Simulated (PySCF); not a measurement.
Zero-point energy (kcal/mol) of eight silicon and germanium compounds: PBE-D3(BJ) beside B3LYP-D3(BJ), computed with PySCF for isolated molecules in the bases named; differences from unrounded values. The eight are the first of their class met in an unordered collection, after screening for sound electronic states; none was chosen by its value. Each level has its own optimised geometry.

| molecule | basis | B3LYP-D3(BJ) | PBE-D3(BJ) | difference |
|---|---|---|---|---|
| CH₈FNSi₂, SMILES CN([SiH3])[SiH2]F | def2-SVP | 56.63 | ___ | ___ |
| C₂H₈ClNSi, SMILES C[Si](C)(N)Cl | def2-SVP | 63.67 | 62.16 | -1.51 |
| Ge(H)(OH)2(OMe) (CH₆GeO₃), SMILES C[O][GeH]([OH])[OH] | def2-SVP | 48.28 | 46.87 | -1.41 |
| Si(H)2(Me)(NHMe) (C₂H₉NSi), SMILES CN[SiH2]C | def2-SVP | 67.43 | ___ | ___ |
| C2H3ClF2Si, SMILES C([Si](Cl)(F)F)=C | def2-SVP | 31.82 | 30.94 | -0.88 |
| H8N2Si3, SMILES N[SiH]1[SiH2]N[SiH2]1 | def2-SVP | 53.74 | ___ | ___ |
| C₂H₈O₂Si, SMILES O[C@H]([SiH2]O)C | def2-SVP | 63.60 | 61.91 | -1.69 |
| C₄H₁₁NSi, SMILES C/C=C/[Si@@H](N)C | def2-SVP | 88.65 | 86.43 | -2.23 |

Q: What belongs in the gaps? (An estimate is asked for; the answer gives what the named calculation found.)

A: 
- H8N2Si3, SMILES N[SiH]1[SiH2]N[SiH2]1, PBE-D3(BJ): 52.18
- H8N2Si3, SMILES N[SiH]1[SiH2]N[SiH2]1, difference: -1.56
- CH₈FNSi₂, SMILES CN([SiH3])[SiH2]F, PBE-D3(BJ): 54.88
- CH₈FNSi₂, SMILES CN([SiH3])[SiH2]F, difference: -1.75
- Si(H)2(Me)(NHMe) (C₂H₉NSi), SMILES CN[SiH2]C, PBE-D3(BJ): 65.68
- Si(H)2(Me)(NHMe) (C₂H₉NSi), SMILES CN[SiH2]C, difference: -1.75

PBE-D3(BJ) lies below B3LYP-D3(BJ) in 8 and above it in 0 of the eight; the mean signed difference is -1.60 and the largest -2.23 kcal/mol.
